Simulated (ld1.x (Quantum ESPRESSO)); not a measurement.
thorium (Th): TM pseudisation with PBEsol, non-relativistic reference atom.

Th, norm-conserving Troullier–Martins (Kleinman–Bylander form), made with ld1.x (Quantum ESPRESSO) 7.5 (PBEsol, non-relativistic). Core [Rn], reference 5f0 6d1 7s0 7p0 (charge +3). Waves: 7p (bound, empty): rc 4.60 bohr; 6d (bound): rc 3.18 bohr; 5f (bound, empty): rc 2.18 bohr; 7s (bound, empty): rc 4.18 bohr. Local part: the s channel. Core correction: Bessel-smoothed model core inside 0.95 bohr.

* Cutoffs needed: 8 Ry and 10 Ry (the cutoffs (Ry, on a coarse ladder) from which the occupation-weighted sum of valence levels, in a spherical-Bessel basis at the reference potential, stays within 10 and 1 mRy of its value at 400 Ry) The cutoffs count occupied waves only; the empty 5f level needs 60 Ry at the loose tolerance.
* Ghost test: no extra level below or beside the all-electron valence levels (p, d, f, s tested) (spherical-Bessel basis up to 400 Ry, 20 bohr box)
* Largest excitation error: -2103 meV (all-electron minus pseudo) for 5f1 6d2 7s0 7p0, out of 7 test configurations

Time and hardware: the run behind this took 2 s on one thread (processor not recorded).
